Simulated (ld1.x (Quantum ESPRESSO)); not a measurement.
**Cr (Z = 24): RRKJ pseudisation with PBE, fully relativistic reference atom.**

chromium, norm-conserving RRKJ (Kleinman–Bylander form), made with ld1.x (Quantum ESPRESSO) 7.5 (PBE, fully relativistic). Core [Ne], reference 3s2 3p6 3d5 4s0.5 4p0.5. Waves: 3s (bound): rc 0.95 bohr; 3p (bound): rc 1.30 bohr; 3d (bound): rc 1.10 bohr. Local part: all-electron potential smoothed inside 0.85 bohr (lloc = -1). Core correction: a·sin(br)/r model core inside 0.75 bohr. rho0 = 0.01.

Open shells are filled in proportion to 2j + 1 (rel_dist='average').

Occupied shells without a wave of their own: 4p, 4s. They enter only through the test configuration that unscreens the potential, and ld1.x also counts them in the model core charge.

All-electron outer shells of the reference configuration (PBE, scalar-relativistic, ld1.x):

| shell | level (eV) | outermost node (bohr) | outermost maximum (bohr) |
| --- | --- | --- | --- |
| 2s | -667.81 | 0.09 | 0.24 |
| 2p | -561.37 | – | 0.20 |
| 3s | -74.72 | 0.36 | 0.78 |
| 3p | -46.18 | 0.33 | 0.80 |
| 4s | -4.51 | 1.12 | 2.71 |
| 3d | -3.62 | – | 0.84 |
| 4p | -1.39 | 1.25 | 3.85 |

Does the generator finish with these settings?

Yes, a potential is produced.

Does the potential have ghost states?

No extra level below or beside the all-electron valence levels (s, p1/2, p3/2, d3/2, d5/2, f tested).

Tests: 3s2 3p6 3d5 4s1 4p0; 3s2 3p6 3d5 4s0 4p0; 3s2 3p6 3d4 4s0 4p0; 3s2 3p6 3d5.5 4s0.5 4p0; 3s2 3p6 3d2 4s0 4p0; 3s1 3p6 3d5 4s1 4p0; 3s2 3p5 3d5 4s1 4p0. Which has the largest error in its energy relative to the reference configuration, and how large is it?

3s2 3p6 3d2 4s0 4p0, with -515 meV (all-electron minus pseudo) on +100.53 eV.

ld1.x takes every shell without a wave as core, so the model core holds the 4p, 4s electrons as well and exchange and correlation see them twice. This cancels in the reference configuration, but the file is broken for other ones, and its errors say nothing about a proper core correction.

Time and hardware: the run behind this took 3.2 s (wall time) on one thread (processor not recorded).
